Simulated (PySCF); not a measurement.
Match the calculated data to a structure.

All candidates are C6H10O.

| technique | computed result |
| --- | --- |
| 1H NMR | chemical shifts (computed TMS as zero) by class: 2.78 (2 H), 1.96 (2 H), 1.67 (2 H), 1.40 (2 H), 1.13 (2 H) ppm [GIAO PBE0/pcSseg-1] |
| UV, strongest line | among the 8 lowest singlet transitions: S6 at 8.69 eV (143 nm, f = 0.032) [TDDFT CAM-B3LYP/def2-SVPD] |
| 13C NMR | chemical shifts (computed TMS as zero) by class: 49.5 (2 C), 29.8 (2 C), 23.9 (2 C) ppm [GIAO PBE0/pcSseg-1] |
| NMR, other nuclei | isotropic shieldings of nuclei other than C and H, by class: 299 (1 O) ppm [GIAO PBE0/pcSseg-1] |
| UV, first state | lowest singlet excitation: 7.68 eV (161 nm, f = 0.025) [TDDFT CAM-B3LYP/def2-SVPD] |
| Rotational structure | rotational constants A, B, C: 3.949, 3.182, 2.121 GHz [GFN2-xTB] |

The electronic properties come from PySCF, for the isolated species, density fitting. Levels stand in brackets. One conformer (not necessarily the lowest) at the GFN2-xTB geometry, without solvent, vibrations or thermal averaging. NMR values are class means; diastereotopic atoms form classes of their own.

Problem. Which candidate is it?
A. `CC1=CCCCO1`
B. `C1CC[C@H]2O[C@H]2C1`
C. `C=C/C(C)=C/CO`
D. `C=C(C)CC(C)=O`
E. `CCC1=CCCO1`

Solution. B. It is `C1CC[C@H]2O[C@H]2C1`. Numbering: `[CH2:1]1[CH2:2][CH2:3][C@H:4]2[O:5][C@H:6]2[CH2:7]1`. Its formula, C6H10O, gives 2 degrees of unsaturation: 2 rings and 0 π bonds in the structure found. 6 carbons fall into 3 classes; from least to most shielded: ring sp3 carbon bound to oxygen [C4/C6] (49.5 ppm, 2 C), ring CH2 carbon [C3/C7] (29.8 ppm, 2 C), ring CH2 carbon [C1/C2] (23.9 ppm, 2 C, up to 3.4 ppm apart in this geometry). Hydrogen classes from least to most shielded: 2 H on 2 like atoms (sp3 carbon bound to oxygen), C4/C6 (2.78 ppm), 2 H on 2 ring CH2 carbons, C3/C7 (1.96 ppm), 2 H on 2 ring CH2 carbons, C3/C7 (1.67 ppm), 2 H on 2 ring CH2 carbons, C1/C2 (1.40 ppm), 2 H on 2 ring CH2 carbons, C1/C2 (1.13 ppm). The other shieldings belong to: 299 ppm, epoxide oxygen [O5]. The optimised geometry has point group C1 and is an asymmetric top.

The others, at the same levels:
- `C=C(C)CC(C)=O` fails: its computed lowest singlet excitation is 4.37 eV (284 nm, f = 0.006) (against 7.68 eV), strongest line among the 8 lowest singlet transitions is S8 at 8.10 eV (153 nm, f = 0.173) (against S6 at 8.69 eV) and smallest rotational constant is 1.563 GHz (against 2.121 GHz).
- `CC1=CCCCO1` fails: it has 6 carbon classes against 3; its computed 13C shifts are 159.8 (1 C), 100.2 (1 C), 68.5 (1 C), 25.5 (1 C), 25.1 (1 C), 23.6 (1 C) ppm, 1H shifts are 4.69 (1 H), 4.11 (2 H), 2.10 (2 H), 1.80 (3 H), 1.62 (2 H) ppm and lowest singlet excitation is 5.97 eV (208 nm, f = 0.013) (against 7.68 eV).
- `CCC1=CCCO1` fails: it has 6 carbon classes against 3; its computed 13C shifts are 170.6 (1 C), 96.2 (1 C), 71.4 (1 C), 35.0 (1 C), 26.4 (1 C), 17.2 (1 C) ppm, 1H shifts are 4.63 (1 H), 4.53 (2 H), 2.88 (2 H), 2.11 (2 H), 1.12 (3 H) ppm and rotational constant A is 5.925 GHz (against 3.949 GHz).
- `C=C/C(C)=C/CO` fails: its computed lowest singlet excitation is 5.68 eV (218 nm, f = 0.700) (against 7.68 eV), rotational constant A is 6.925 GHz (against 3.949 GHz) and smallest rotational constant is 1.058 GHz (against 2.121 GHz).

Each candidate is one conformer, not necessarily the lowest. The conformers computed, where there is a choice (atom-mapped SMILES and torsion angles):
- `[CH2:1]=[C:2]([CH3:3])[CH2:4][C:5]([CH3:6])=[O:7]`: C1–C2–C4–C5 105°, C2–C4–C5–C6 -90°
- `[CH3:1][CH2:2][C:3]1=[CH:4][CH2:5][CH2:6][O:7]1`: C1–C2–C3–C4 98°
- `[CH2:1]=[CH:2]/[C:3]([CH3:4])=[CH:5]/[CH2:6][OH:7]`: C1–C2–C3–C4 -2°, C3–C5–C6–O7 -178°, H–O7–C6–C5 55°

The conformers of `C1CC[C@H]2O[C@H]2C1` and `CC1=CCCCO1` aren't listed.

Wall time of the runs with 17 atoms in the input: PBE0/pcSseg-1 NMR shielding (3 runs), 15 to 24 s each; TDDFT CAM-B3LYP/def2-SVPD (4 runs), 40 to 83 s each. They ran on one thread of various Arm Neoverse and Intel Xeon processors (where recorded). The times give a sense of scale, and aren't a controlled comparison. Some hosts were shared, so the times are rough.
